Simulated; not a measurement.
C20H12ClN4Sc⁻, that is ScCl porphine with one electron more. Total charge -1; doublet. Geometry PBE-D4/def2-SVP, that of the neutral singlet.

| atom | x (Å) | y (Å) | z (Å) |
| --- | --- | --- | --- |
| C1 | -3.8113 | 0.5487 | -1.9726 |
| C2 | -3.7065 | 1.7732 | -1.3549 |
| C3 | -2.4325 | 1.7882 | -0.6650 |
| C4 | -1.9517 | 2.8452 | 0.1266 |
| C5 | -0.7608 | 2.8664 | 0.8724 |
| C6 | -0.3387 | 3.9455 | 1.7422 |
| C7 | 0.8505 | 3.5558 | 2.3131 |
| C8 | 1.1550 | 2.2385 | 1.7920 |
| C9 | 2.2690 | 1.4617 | 2.1530 |
| C10 | 2.5569 | 0.1525 | 1.7310 |
| C11 | 3.6746 | -0.6469 | 2.1902 |
| C12 | 3.5697 | -1.8715 | 1.5725 |
| C13 | 2.3880 | -1.8201 | 0.7358 |
| C14 | 1.8973 | -2.8842 | -0.0400 |
| C15 | 0.7159 | -2.8987 | -0.8010 |
| C16 | 0.2010 | -4.0445 | -1.5231 |
| C17 | -0.9882 | -3.6548 | -2.0939 |
| C18 | -1.1998 | -2.2708 | -1.7206 |
| C19 | -2.3233 | -1.5007 | -2.0665 |
| C20 | -2.6012 | -0.1844 | -1.6602 |
| N21 | -1.7775 | 0.5921 | -0.8722 |
| N22 | -0.1482 | -1.8331 | -0.9427 |
| N23 | 1.7956 | -0.5792 | 0.8435 |
| N24 | 0.1661 | 1.8458 | 0.9144 |
| H25 | -4.6401 | 0.1646 | -2.5796 |
| H26 | -4.4322 | 2.5956 | -1.3532 |
| H27 | -2.5912 | 3.7372 | 0.1962 |
| H28 | -0.8935 | 4.8780 | 1.9018 |
| H29 | 1.4674 | 4.1044 | 3.0350 |
| H30 | 2.9726 | 1.9136 | 2.8674 |
| H31 | 4.4352 | -0.3119 | 2.9058 |
| H32 | 4.2269 | -2.7429 | 1.6795 |
| H33 | 2.4825 | -3.8153 | -0.0232 |
| H34 | 0.6873 | -5.0263 | -1.5735 |
| H35 | -1.6738 | -4.2525 | -2.7067 |
| H36 | -3.0812 | -1.9916 | -2.6944 |
| Sc37 | 0.3484 | 0.2502 | -0.5547 |
| Cl38 | 1.4919 | 1.0721 | -2.3744 |

Single mean-field runs in def2-TZVP are fitted with def2-universal-jkfit. At PBE-D4/def2-TZVP, BLYP-D4/def2-TZVP the highest occupied level of the charge -1 doublet lies above zero (up to 0.29 eV). By energy differences its removal costs 1.51 eV (vertical, to the charge 0 singlet, at BLYP-D4/def2-TZVP); self-interaction error and the lack of diffuse functions both raise the level. At PBE-D4/def2-TZVP, BLYP-D4/def2-TZVP the gap within one spin of the charge -1 doublet nearly closes, so an electron or hole may be smeared out by delocalisation error.

**Question.** Estimate the α-spin orbital energies around the gap (eV) with PBE-D4/def2-TZVP, BLYP-D4/def2-TZVP, PBE0-D4/def2-TZVP.

**Answer.** 
```csv
orbital,PBE-D4/def2-TZVP,BLYP-D4/def2-TZVP,PBE0-D4/def2-TZVP
HOMO−5,-2.97,-2.78,-4.15
HOMO−4,-2.97,-2.77,-4.11
HOMO−3,-2.90,-2.70,-4.05
HOMO−2,-1.98,-1.77,-2.76
HOMO−1,-1.87,-1.67,-2.73
HOMO,0.09,0.29,-0.50
LUMO,0.15,0.34,0.73
LUMO+1,1.39,1.57,2.05
LUMO+2,1.59,1.73,2.84
LUMO+3,2.26,2.39,3.38
LUMO+4,2.26,2.39,3.39
LUMO+5,2.50,2.61,3.51
β HOMO,-1.69,-1.50,-2.33
β LUMO,0.14,0.33,0.57
```

Wall-clock times with 38 atoms in the input: PBE-D4/def2-TZVP single point, 9.6 s; BLYP-D4/def2-TZVP single point, 10 s; PBE0-D4/def2-TZVP single point, 14 s. They ran on one NVIDIA H100 GPU, with 2 threads of AMD EPYC 7R13. Launch command: `dft run in.yaml --threads 2 --pin off --events-out ev --progress --plain --max-ram 22528MiB --backend cuda --devices 0, --max-vram 18GiB`. The times give a sense of scale, and aren't a controlled comparison. The hosts and some GPUs were shared, so the times are rough. The program was a development build.
